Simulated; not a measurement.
```yaml
crystal:
  periodic: [false, false, false]
  atoms:
    - {symbol: Cd, position_ang: [0.210183, -0.763948, 0.516762]}
    - {symbol: C, position_ang: [0.151302, -0.423167, 2.599999]}
    - {symbol: H, position_ang: [-0.873132, -0.254436, 2.993029]}
    - {symbol: H, position_ang: [0.796110, 0.389233, 2.991830]}
    - {symbol: H, position_ang: [0.594821, -1.371296, 3.238548]}
    - {symbol: Se, position_ang: [0.395909, -1.133168, -1.900624]}
    - {symbol: C, position_ang: [-0.216150, 0.648526, -2.522242]}
    - {symbol: H, position_ang: [-1.304449, 0.863131, -2.211522]}
    - {symbol: H, position_ang: [-0.260702, 0.596354, -3.647307]}
    - {symbol: H, position_ang: [0.442209, 1.440091, -2.210109]}
basis:
  gaussian: {orbitals: def2-TZVP}
hamiltonian: {xc: {name: HSE06}, dispersion: d3bjatm}
scf: {omitted_lower_state_checks: [starts]}
output: {forces: true}
```

```sh
$ dft run in.yaml --threads 4 --pin off --events-out ev --progress --plain --max-ram 3916MiB
```

Shortened log:

```
Functional definition: HSE06
1456 factors; their error is unknown
101 factors; integrals over basis functions are off by at most 7.1e-7 eV
mean field evaluation 1: about -72064.6130 eV, gradient 7.1e1 eV
mean field evaluation 2: about -72047.0635 eV, gradient 1.0e2 eV
mean field evaluation 4: about -72076.5790 eV, gradient 6.5e0 eV
mean field evaluation 8: about -72076.6710 eV, gradient 1.4e-1 eV
mean field evaluation 16: about -72077.1475 eV, gradient 2.9e-3 eV
mean field -72077.14753816 eV, -2648.7863163821 hartree, gradient 2.6e-5 eV, S^2 0.000000; 0 other end points of the search recorded, 0 dependent functions left out
reference -72077.14758427 eV, -2648.7863180767 hartree; 36, 36 occupied and 150, 150 virtual orbitals, 1456 factors
Total energy: -72077.30682280 eV, -2648.7921699845 hartree
Atom 0 at     0.210183    -0.763948     0.516762 Å, force     0.130682     0.104917     0.331315 eV/Å
Atom 1 at     0.151302    -0.423167     2.599999 Å, force     0.969086    -1.844645     2.475488 eV/Å
Atom 2 at    -0.873132    -0.254436     2.993029 Å, force     0.504114    -0.113714    -0.312048 eV/Å
Atom 3 at     0.796110     0.389233     2.991830 Å, force    -0.355575    -0.119301    -0.583462 eV/Å
Atom 4 at     0.594821    -1.371296     3.238548 Å, force    -1.216584     2.006093    -1.773043 eV/Å
Atom 5 at     0.395909    -1.133168    -1.900624 Å, force    -0.140644     0.315627    -0.229698 eV/Å
Atom 6 at    -0.216150     0.648526    -2.522242 Å, force    -2.160185    -0.299234    -0.914007 eV/Å
Atom 7 at    -1.304449     0.863131    -2.211522 Å, force     1.737604    -0.325179    -0.221566 eV/Å
Atom 8 at    -0.260702     0.596354    -3.647307 Å, force     0.303585     0.024119     1.111766 eV/Å
Atom 9 at     0.442209     1.440091    -2.210109 Å, force     0.227918     0.251316     0.115254 eV/Å
Dipole moment:    -0.116287     0.262487     0.216341 e Å
Checks for a lower state left out: starts
```

Run time 9.5 s (4 threads of Intel Xeon on a shared host).

In the def2 sets Cd takes a core potential; there is no spin–orbit coupling. HSE06 is defined as in plane-wave codes, on full-range PBE exchange.
